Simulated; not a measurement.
Species: NO, net charge 0, doublet state. 
Structure (B3LYP-D3(BJ)/def2-TZVP minimum search):
SMILES: [N][O]
```xyz
2

N      0.0000     0.0000    -0.6106
O      0.0000     0.0000     0.5343
```
Charge 0, spin multiplicity 2.

Parts of the frozen-core correlation energy in cc-pVDZ (hartree). Frozen orbitals: 2; correlated occupied orbitals by spin: 6 and 5; virtual: 20 and 21.

 The program attaches cautions to coupled-cluster runs of this state: large orbital response.

```
term                            value
-------------------------  ----------
reference (HF)             -129.26108
MP2 opposite-spin                   ?
MP2 same-spin                -0.08657
CCSD correlation             -0.32553
(T)                                 ?
CCSDT minus CCSD(T)          -0.00055
CCSDT(Q) minus CCSD(T)              ?
T1 diagnostic                   0.026
largest doubles amplitude       0.120
<S^2> of the reference          0.784
```

### Question
Complete the blanks.

### Answer

- MP2 opposite-spin, value: -0.22960
- (T), value: -0.01097
- CCSDT(Q) minus CCSD(T), value: -0.00200
